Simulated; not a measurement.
Species: Ga+. Configuration: [Ar] 3d10 4s2.

All-electron calculation, Dirac Kohn-Sham, PBE, spin-unpolarised, spherical densities, point nucleus. Program: a radial shooting solver on a logarithmic mesh with Libxc functionals.

Energy parts (eV):
part                       energy
total                  -52893.754
kinetic                 53945.094
electron-nucleus      -127383.123
Hartree                 22594.867
exchange-correlation    -2050.592

Orbitals (lengths in bohr, moments of r in powers of bohr):
orbital  occ.  eigenvalue (eV)     <r^2>   <1/r>  small-component weight
1s1/2       2        -10235.40  0.003178   31.30                1.25e-02
2s1/2       2        -1270.106   0.05591   6.885                2.41e-03
2p1/2       2        -1125.263   0.04356   6.844                2.40e-03
2p3/2       4        -1097.607   0.04507   6.669                2.36e-03
3s1/2       2        -156.3605    0.4907   2.192                5.45e-04
3p1/2       2        -109.5571    0.5328   2.061                4.95e-04
3p3/2       4        -105.9325    0.5500   2.019                4.82e-04
3d3/2       4         -27.6962    0.8444   1.658                3.47e-04
3d5/2       6         -27.2339    0.8582   1.646                3.43e-04
4s1/2       2         -16.3304     5.652  0.5879                5.72e-05

The highest occupied level is 4s1/2 at -16.330 eV. The density falls to 0.001 e/bohr^3 at r = 3.74 bohr.

Cost: the run behind this took 0.11 s on one thread (processor not recorded).
